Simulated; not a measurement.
Species: Lr XXXVI. Configuration: [Xe] 4f14. All-electron calculation, Dirac Kohn-Sham, PBE, spin-unpolarised, spherical densities, point nucleus. Program: a radial shooting solver on a logarithmic mesh with Libxc functionals.

Unscreened Slater integrals over Kohn-Sham orbitals (hartree). Large and small components are both included.

integral           value
F0(5p3/2,5p3/2)   1.5718
F2(5p3/2,5p3/2)  0.84113
F0(5p3/2,5p1/2)   1.6501
G2(5p3/2,5p1/2)  0.80031
F0(5p3/2,5s1/2)   1.6602
G1(5p3/2,5s1/2)   1.0274
F0(5p3/2,4f7/2)   1.9256
F2(5p3/2,4f7/2)  0.62901
G2(5p3/2,4f7/2)  0.18015
G4(5p3/2,4f7/2)  0.17306
F0(5p1/2,5p1/2)   1.7506
F0(5p1/2,5s1/2)   1.7632
G1(5p1/2,5s1/2)   1.2112
F0(5p1/2,4f7/2)   2.0994
G4(5p1/2,4f7/2)  0.22985
F0(5s1/2,5s1/2)   1.7765
F0(5s1/2,4f7/2)   2.1216
G3(5s1/2,4f7/2)  0.24905
F0(4f7/2,4f7/2)   3.1835
F2(4f7/2,4f7/2)   1.6769
F4(4f7/2,4f7/2)   1.0918
F6(4f7/2,4f7/2)  0.79790

The run behind this took 0.13 s of wall time on one thread (processor not recorded).
